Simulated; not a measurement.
Species: Hs III. Configuration: [Rn] 5f14 6d5 7s1 (the NIST ground configuration).

Method: scalar-relativistic Kohn-Sham, RPBE, spin-polarised, spherical densities, point nucleus; open shells are filled with parallel spins first (spin-orbit coupling, left out, can overturn this in heavy ions); computed with a radial shooting solver on a logarithmic mesh with Libxc functionals.

Energy parts (hartree):
| part | energy |
|---|---|
| total | -42625.3459 |
| kinetic | 55477.8738 |
| electron-nucleus | -112732.2751 |
| Hartree | 15267.6791 |
| exchange-correlation | -638.6236 |

Orbitals (lengths in bohr, moments of r in powers of bohr; <r^-3> diverges for s and p1/2; r(90%) holds 90 % of the orbital's charge):
| orbital | occ. | eigenvalue (hartree) | <r^2> | <1/r> | <r^-3> | r(90%) |
|---|---|---|---|---|---|---|
| 1s up | 1 | -6437.980 | 0.0001580 | 173.9 | - | 0.0198 |
| 1s down | 1 | -6437.980 | 0.0001580 | 173.9 | - | 0.0198 |
| 2s up | 1 | -1288.093 | 0.002312 | 40.93 | - | 0.0693 |
| 2s down | 1 | -1288.087 | 0.002312 | 40.93 | - | 0.0693 |
| 2p up | 3 | -986.3826 | 0.002341 | 29.84 | 97680 | 0.0717 |
| 2p down | 3 | -986.3775 | 0.002341 | 29.84 | 97690 | 0.0717 |
| 3s up | 1 | -341.8202 | 0.01500 | 14.66 | - | 0.169 |
| 3s down | 1 | -341.8182 | 0.01500 | 14.66 | - | 0.169 |
| 3p up | 3 | -261.0225 | 0.01764 | 11.65 | 25310 | 0.185 |
| 3p down | 3 | -261.0205 | 0.01764 | 11.65 | 25310 | 0.185 |
| 3d up | 5 | -209.3480 | 0.01498 | 10.55 | 2337 | 0.175 |
| 3d down | 5 | -209.3442 | 0.01498 | 10.55 | 2337 | 0.175 |
| 4s up | 1 | -95.90150 | 0.06728 | 6.402 | - | 0.349 |
| 4s down | 1 | -95.89688 | 0.06728 | 6.402 | - | 0.349 |
| 4p up | 3 | -69.78120 | 0.08397 | 5.268 | 7223 | 0.392 |
| 4p down | 3 | -69.77703 | 0.08397 | 5.268 | 7223 | 0.392 |
| 4d up | 5 | -50.09417 | 0.09056 | 4.727 | 625.4 | 0.413 |
| 4d down | 5 | -50.08915 | 0.09055 | 4.727 | 625.4 | 0.413 |
| 4f up | 7 | -31.25478 | 0.08289 | 4.376 | 146.3 | 0.408 |
| 4f down | 7 | -31.25001 | 0.08288 | 4.376 | 146.3 | 0.408 |
| 5s up | 1 | -24.30462 | 0.2641 | 3.007 | - | 0.683 |
| 5s down | 1 | -24.29350 | 0.2641 | 3.007 | - | 0.684 |
| 5p up | 3 | -15.74428 | 0.3521 | 2.476 | 1994 | 0.793 |
| 5p down | 3 | -15.73490 | 0.3522 | 2.476 | 1993 | 0.793 |
| 5d up | 5 | -8.72023 | 0.4600 | 2.103 | 149.8 | 0.920 |
| 5d down | 5 | -8.71121 | 0.4593 | 2.104 | 149.8 | 0.919 |
| 6s up | 1 | -4.59904 | 1.169 | 1.322 | - | 1.45 |
| 6s down | 1 | -4.55195 | 1.151 | 1.334 | - | 1.43 |
| 6p up | 3 | -2.46618 | 1.879 | 1.006 | 350.0 | 1.86 |
| 6p down | 3 | -2.36743 | 1.830 | 1.024 | 366.1 | 1.83 |
| 5f up | 7 | -2.28517 | 0.7608 | 1.624 | 23.24 | 1.23 |
| 5f down | 7 | -2.26245 | 0.7445 | 1.634 | 23.52 | 1.21 |
| 7s up | 1 | -0.92153 | 6.687 | 0.5185 | - | 3.49 |
| 6d up | 5 | -0.89327 | 4.040 | 0.6753 | 14.22 | 2.80 |
| 7s down | 0 | -0.79082 | 6.985 | 0.5032 | - | 3.57 |
| 6d down | 0 | -0.75059 | 4.129 | 0.6766 | 14.59 | 2.85 |
| 7p up | 0 | -0.53552 | 12.57 | 0.3737 | 45.66 | 4.83 |

The highest occupied level is 6d up at -24.307 eV. Summed over all electrons, <r^2> = 61.12 bohr^2, which gives a Langevin (diamagnetic) susceptibility term of -48.4 x 10^-6 cm^3/mol. For comparison, the ionisation energy in NIST's Atomic Spectra Database is 29.3 eV (semi-empirical). In exact Kohn-Sham theory the highest level is minus the ionisation energy, but local and semilocal functionals leave it too shallow, through self-interaction and a potential that decays too fast; potentials with the right tail come closer. Spin moment in Bohr magnetons: 6. The density falls to 0.001 e/bohr^3 at r = 3.94 bohr.

Time and hardware: the run behind this needed 0.33 s on one thread (processor not recorded).
